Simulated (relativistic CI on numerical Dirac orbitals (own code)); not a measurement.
**Level scheme of Ac XIX**

Calculated at this level of theory: Dirac-Coulomb-Breit CI, orbitals from a KLI potential per configuration, model QED, unscaled Slater integrals (own radial code, finite nucleus).

Configuration list (outside the closed core [Kr] 4d10): 4f¹⁴5s²5p⁶5d³, 4f¹⁴5s²5p⁶5d²5f, 4f¹⁴5s²5p⁵5d⁴, 4f¹⁴5s²5p⁶5d²6s, 4f¹⁴5s²5p⁶5d²5g, 4f¹⁴5s5p⁶5d⁴, 4f¹⁴5s²5p⁶5d²6p, 4f¹⁴5s²5p⁵5d³5f, 4f¹⁴5s²5p⁶5d5f6s, 4f¹⁴5s²5p⁶5d6s6p, 4f¹⁴5s²5p⁶5d²6d, 4f¹⁴5s²5p⁵5d³5g, 4f¹⁴5s5p⁶5d³5f, 4f¹⁴5s²5p⁵5d³6s, 4f¹⁴5s²5p⁶5d²7s, 4f¹⁴5s²5p⁶5d²6f, 4f¹⁴5s²5p⁶5d5f5g, 4f¹⁴5s²5p⁶5d²7p, 4f¹⁴5s²5p⁵5d³6p, 4f¹⁴5s²5p⁶5d5g6p, 4f¹⁴5s²5p⁶5d²7d, 4f¹³5s²5p⁶5d⁴, 4f¹⁴5s²5p⁶5d²8s, 4f¹⁴5s²5p⁶5d5f², 4f¹⁴5s²5p⁶5f³, 4f¹⁴5s²5p⁶5f²6s, 4f¹⁴5s²5p⁶5f²5g, 4f¹⁴5s²5p⁶5f²6p, 4f¹⁴5s²5p⁶5d6s², 4f¹⁴5s²5p⁶5f6s², 4f¹⁴5s²5p⁶5g6s², 4f¹⁴5s²5p⁶6s²6p, 4f¹⁴5s²5p⁶5d5f6p, 4f¹⁴5s²5p⁶5f6s6p, 4f¹⁴5s²5p⁶5f5g6p, 4f¹⁴5s²5p⁶5f6p², 4f¹⁴5s²5p⁶5d5g², 4f¹⁴5s²5p⁶5f5g², 4f¹⁴5s²5p⁶5g²6s, 4f¹⁴5s²5p⁶5g³, 4f¹⁴5s²5p⁶5g²6p, 4f¹⁴5p⁶5d⁵, 4f¹⁴5p⁵5d⁶, 4f¹⁴5s²5p⁶5d6p², 4f¹⁴5s²5p⁶6s6p², 4f¹⁴5s²5p⁶5g6p², 4f¹⁴5s²5p⁶6p³, 4f¹⁴5s²5p⁶5d5g6s, 4f¹⁴5s²5p⁶5f5g6s, 4f¹⁴5s²5p⁶5g6s6p. Double excitations out of closed p, d and f shells are left out; levels of such configurations are missing from the list, as are those of other unlisted configurations, and high levels can miss mixing partners. These lack a partner that the ground configuration has and come out too high: 4f¹⁴5s²5p⁵5d³5f, 4f¹⁴5s²5p⁶5d²6d, 4f¹⁴5s²5p⁵5d³5g, 4f¹⁴5s5p⁶5d³5f, 4f¹⁴5s²5p⁵5d³6s.

The lowest level is 4f¹⁴5s²5p⁶5d³ ⁴F3/2, with 55 % of that term; Hund's rules for 4f¹⁴5s²5p⁶5d³ give ⁴F with J = 3/2, in agreement.

| No. | Configuration | Term | J | E (eV) | % | Next component (%) | Lifetime (s) |
| --- | --- | --- | --- | --- | --- | --- | --- |
| 1 | 4f¹⁴5s²5p⁶5d³ | ⁴F | 3/2 | 0.000 | 55 | 32 ²D |  |
| 2 | 4f¹⁴5s²5p⁶5d³ | ⁴F | 5/2 | 6.111 | 86 | 12 ²D | 3.04e-04 |
| 3 | 4f¹⁴5s²5p⁶5d³ | ⁴P | 3/2 | 7.523 | 40 | 30 ²P | 3.56e-04 |
| 4 | 4f¹⁴5s²5p⁶5d³ | ⁴F | 7/2 | 8.122 | 44 | 43 ²G | 1.30e-02 |
| 5 | 4f¹⁴5s²5p⁶5d³ | ²G | 9/2 | 8.417 | 42 | 40 ²H | 8.78e+00 |
| 6 | 4f¹⁴5s²5p⁶5d³ | ⁴P | 1/2 | 8.548 | 61 | 38 ²P | 9.43e-04 |
| 7 | 4f¹⁴5s²5p⁶5d³ | ⁴P | 5/2 | 12.598 | 55 | 27 ²D | 1.12e-03 |
| 8 | 4f¹⁴5s²5p⁶5d³ | ⁴F | 7/2 | 14.340 | 54 | 42 ²G | 1.41e-04 |
| 9 | 4f¹⁴5s²5p⁶5d³ | ⁴F | 9/2 | 15.150 | 53 | 43 ²H | 2.48e-04 |
| 10 | 4f¹⁴5s²5p⁶5d³ | ⁴P | 3/2 | 16.175 | 41 | 40 ²D | 1.05e-04 |
| 11 | 4f¹⁴5s²5p⁶5d³ | ²P | 1/2 | 16.743 | 61 | 38 ⁴P | 1.70e-04 |
| 12 | 4f¹⁴5s²5p⁶5d³ | ²H | 11/2 | 17.225 | 99 | 1 4f¹⁴5s²5p⁵5d³5f ²H | 5.54e-04 |
| 13 | 4f¹⁴5s²5p⁶5d³ | ²D | 5/2 | 17.386 | 50 | 21 ⁴P | 2.38e-04 |
| 14 | 4f¹⁴5s²5p⁶5d³ | ²D | 5/2 | 18.615 | 43 | 41 ²F | 3.27e-04 |
| 15 | 4f¹⁴5s²5p⁶5d³ | ²F | 7/2 | 19.083 | 83 | 14 ²G | 4.02e-04 |
| 16 | 4f¹⁴5s²5p⁶5d³ | ²D | 3/2 | 22.626 | 56 | 34 ²P | 1.35e-04 |
| 17 | 4f¹⁴5s²5p⁶5d³ | ²G | 9/2 | 23.221 | 53 | 30 ⁴F | 1.08e-04 |
| 18 | 4f¹⁴5s²5p⁶5d³ | ²D | 3/2 | 26.474 | 66 | 23 ²P | 1.01e-04 |
| 19 | 4f¹⁴5s²5p⁶5d³ | ²D | 5/2 | 28.630 | 66 | 21 ²F | 6.68e-05 |
| 20 | 5p⁵5d⁴(3P) | ⁴P° | 3/2 | 89.295 | 22 | 16 ⁴D° | 7.99e-10 |
| 21 | 5p⁵5d⁴(5D) | ⁶D° | 5/2 | 93.422 | 39 | 18 ⁴D° | 7.98e-10 |
| 22 | 5p⁵5d⁴(5D) | ⁶D° | 7/2 | 94.978 | 39 | 16 ⁴D° | 8.46e-10 |
| 23 | 5p⁵5d⁴(3F) | ⁴F° | 9/2 | 95.647 | 29 | 25 ⁶D° | 1.76e-09 |
| 24 | 5p⁵5d⁴(5D) | ⁶D° | 1/2 | 95.658 | 31 | 30 ⁴P° | 1.92e-10 |
| 25 | 5p⁵5d⁴(3P) | ²D° | 3/2 | 96.539 | 26 | 25 ⁴F° | 6.80e-10 |
| 26 | 5p⁵5d⁴(3F) | ⁴G° | 11/2 | 97.651 | 37 | 22 ⁶F° | 1.67e-09 |
| 27 | 5p⁵5d⁴(1G) | ²G° | 7/2 | 97.770 | 24 | 21 ²F° | 9.31e-10 |
| 28 | 5d²(3F)6s | ⁴F | 3/2 | 98.645 | 79 | 18 ²D | 1.01e-07 |
| 29 | 5p⁵5d⁴(3F) | ⁴D° | 3/2 | 98.852 | 24 | 19 ⁶P° | 4.38e-10 |
| 30 | 5p⁵5d⁴(5D) | ⁴F° | 5/2 | 98.955 | 32 | 16 ²D° | 3.27e-10 |
| 31 | 5d²(3F)6s | ⁴F | 5/2 | 99.369 | 44 | 32 ²F | 7.70e-08 |
| 32 | 5p⁵5d⁴(3F) | ⁴D° | 5/2 | 100.036 | 28 | 19 ⁶P° | 2.53e-10 |
| 33 | 5p⁵5d⁴(5D) | ⁶F° | 9/2 | 100.805 | 22 | 19 ⁴H° | 8.06e-10 |
| 34 | 5p⁵5d⁴(3F) | ⁴F° | 7/2 | 101.373 | 28 | 19 ⁶F° | 4.21e-10 |
| 35 | 5p⁵5d⁴(5D) | ⁶D° | 9/2 | 101.826 | 25 | 23 ⁴F° | 3.00e-09 |
| 36 | 5p⁵5d⁴(3H) | ⁴G° | 5/2 | 101.853 | 39 | 16 ²F° | 3.25e-11 |
| 37 | 5p⁵5d⁴(1D) | ²F° | 7/2 | 101.961 | 25 | 22 ⁴F° | 5.68e-10 |
| 38 | 5p⁵5d⁴(3G) | ⁴F° | 3/2 | 102.272 | 19 | 19 ⁶D° | 2.34e-10 |
| 39 | 5p⁵5d⁴(3F) | ⁴D° | 1/2 | 102.594 | 40 | 24 ⁴P° | 5.26e-10 |
| 40 | 5p⁵5d⁴(3H) | ⁴H° | 11/2 | 102.967 | 29 | 25 ⁶F° | 1.19e-09 |
| 41 | 5d²(3P)6s | ⁴P | 1/2 | 103.231 | 61 | 23 ²S | 7.99e-08 |
| 42 | 5p⁵5d⁴(3D) | ⁴D° | 7/2 | 103.799 | 36 | 14 ⁴F° | 1.82e-10 |
| 43 | 5p⁵5d⁴(3G) | ⁴F° | 5/2 | 104.071 | 28 | 24 ⁴D° | 2.69e-10 |
| 44 | 5p⁵5d⁴(3G) | ⁴H° | 13/2 | 104.360 | 50 | 43 ⁴I° | 7.55e-10 |
| 45 | 5p⁵5d⁴(3D) | ⁴P° | 3/2 | 104.403 | 28 | 24 ⁴D° | 1.84e-10 |

Energies count from the lowest computed level; ° marks odd parity; lifetimes are radiative, by E1, M1, E2, M2, E3 decay to levels of this space only. Percentages are summed over parent terms; the parents shown are those of the largest component, closed shells are left out there.

The mean weight of the leading LS term, summed over parents, in these 45 levels is 44 %, and that of the leading jj configuration (from the same eigenvectors) 84 %, so jj coupling describes them better and the LS labels are nominal.

At this charge energies of transitions that change n are usually good to better than 1 %, and those within a shell (Δn = 0) to a few per cent. Terms inside the open d or f shell come out 10 to 20 % too wide with unscaled integrals.

LS names give the leading component of a level, which can be under half, so a name can repeat, a term be missing and a line seem to break the LS rules.

The calculation behind this took 6.4 s of wall time on one thread of AMD EPYC 9R45 (Zen 5). The host was shared with other jobs.
